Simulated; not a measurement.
A set of 12 reactions (hydrogenolysis), with CCSD(T)/CBS values in kJ/mol:

```csv
reaction,ΔE
`C[SiH](F)BN` + H₂ → `BN` + `C[SiH2]F`,-38.1
`CCCC(=O)N(C)C` + H₂ → `CCCC=O` + `CNC`,28.1
`B[Se][GeH2][NH2]` + H₂ → `B[SeH]` + `[NH2][GeH3]`,46.8
`C#[C][Ge]([F])([F])[C]#C` + H₂ → `C#[C][GeH]([F])[F]` + `C#C`,-3.0
`C[Si](N)(N)F` + H₂ → `C[SiH](N)N` + H–F,148.4
`CSCc1ccccc1` + H₂ → `CSC` + `c1ccccc1`,-42.8
`[OH][GaH][CH2]S` + H₂ → `S[CH2][GaH2]` + H₂O,41.7
`C[Si]1(C)CO1` + H₂ → `C[SiH]1CO1` + CH₄,-16.8
`C[SiH](N)[InH2]` + H₂ → `N[SiH2][InH2]` + CH₄,-24.1
`C[SiH2]N[SiH2]O` + H₂ → `O[SiH2]N[SiH3]` + CH₄,-21.2
`C[SiH]([AlH2])CF` + H₂ → `C[SiH2]CF` + `[AlH3]`,-20.9
`F[SiH](F)N[SiH3]` + H₂ → `F[SiH2]N[SiH3]` + H–F,137.2
```

Program: an electronic-structure code. Geometries: PBE0-D4/def2-TZVP. ΔE: electronic, gas phase. CCSD(T)/CBS is the MP2 limit (def2-TZVPP, def2-QZVPP) plus CCSD(T) − MP2 in def2-TZVPP, frozen cores. This one scheme is used for every species. Functionals use def2-TZVPP. B3LYP here is the variant with VWN-RPA as its local correlation; programs differ in this. def2 core potentials past Kr. For Ga, Ge, In, Se outer-core shells are correlated without core-valence functions, which leaves a few kJ/mol of doubt a bond. Scalar relativity is left out up to krypton. Each species was taken in one conformer, which may not be the lowest. Close contacts that the SMILES don't draw, and that count in the energies: Ga···S 2.62 Å in `S[CH2][GaH2]`.

Task: Give the mean, mean absolute and largest difference (level minus CCSD(T)/CBS, kJ/mol) for: PBE-D4, r2SCAN-D4, ωB97X-V, B2PLYP, PBE, r2SCAN, B3LYP, SCS-MP2/def2-TZVPP, CCSD(T)/def2-TZVPP, HF/def2-QZVPP, MP2/def2-QZVPP, HF/CBS(def2), MP2/CBS(def2), CCSD/CBS(def2). (Best estimate.)

Result: The calculation gave: 
```json
{"level": "PBE-D4", "mean": "3.4", "mean absolute": "5.7", "largest": "15.9"}
{"level": "r2SCAN-D4", "mean": "4.4", "mean absolute": "4.5", "largest": "13.8"}
{"level": "ωB97X-V", "mean": "-1.6", "mean absolute": "3.2", "largest": "-6.6"}
{"level": "B2PLYP", "mean": "-4.6", "mean absolute": "6.3", "largest": "-11.6"}
{"level": "PBE", "mean": "-2.9", "mean absolute": "5.9", "largest": "-11.0"}
{"level": "r2SCAN", "mean": "2.5", "mean absolute": "4.0", "largest": "9.9"}
{"level": "B3LYP", "mean": "-9.9", "mean absolute": "10.1", "largest": "-23.6"}
{"level": "SCS-MP2/def2-TZVPP", "mean": "-1.3", "mean absolute": "4.5", "largest": "-9.9"}
{"level": "CCSD(T)/def2-TZVPP", "mean": "-0.8", "mean absolute": "1.9", "largest": "4.3"}
{"level": "HF/def2-QZVPP", "mean": "-21.4", "mean absolute": "22.7", "largest": "-39.4"}
{"level": "MP2/def2-QZVPP", "mean": "4.9", "mean absolute": "5.6", "largest": "11.3"}
{"level": "HF/CBS(def2)", "mean": "-21.5", "mean absolute": "22.8", "largest": "-39.4"}
{"level": "MP2/CBS(def2)", "mean": "5.3", "mean absolute": "5.6", "largest": "11.4"}
{"level": "CCSD/CBS(def2)", "mean": "-4.7", "mean absolute": "4.7", "largest": "-9.0"}
```

The largest T1 diagnostic in the set is 0.014, for `[OH][GaH][CH2]S` (customary mark 0.02).

CCSD(T)/CBS is a level of theory with its own doubt, and the functionals carry their triple-zeta basis error, so these figures describe this set and don't rank the functionals.

Wall times of runs on species here (2 to 21 atoms): PBE-D4/def2-TZVPP single point (34 runs), 0.1 to 4.8 s each on 2 to 4 threads, plus one NVIDIA H100 GPU for 2 of the runs; r2SCAN-D4/def2-TZVPP single point (34 runs), 0.2 to 9.5 s each on 2 to 4 threads, plus one NVIDIA H100 GPU for 2 of the runs; CCSD(T)/def2-QZVPP single point (9 runs), 0.15 s to 3.2 min each on 2 threads, plus one NVIDIA H100 GPU for one of the runs; PBE0-D4/def2-TZVP relaxation (34 runs), 0.15 s to 3.5 min each on 2 to 4 threads, plus one NVIDIA H100 GPU for 3 of the runs; MP2/def2-QZVPP single point (25 runs), 6 to 46 s each on 2 to 4 threads, plus one NVIDIA H100 GPU for 2 of the runs; PBE0-D4/def2-TZVP vibrational analysis (30 runs), 0.15 s to 5.2 min each on 2 to 4 threads, plus one NVIDIA H100 GPU for one of the runs. They ran on various AMD EPYC, Arm Neoverse and Intel Xeon processors (where recorded). Some hosts and some GPUs were shared with other jobs. The program was a development build.
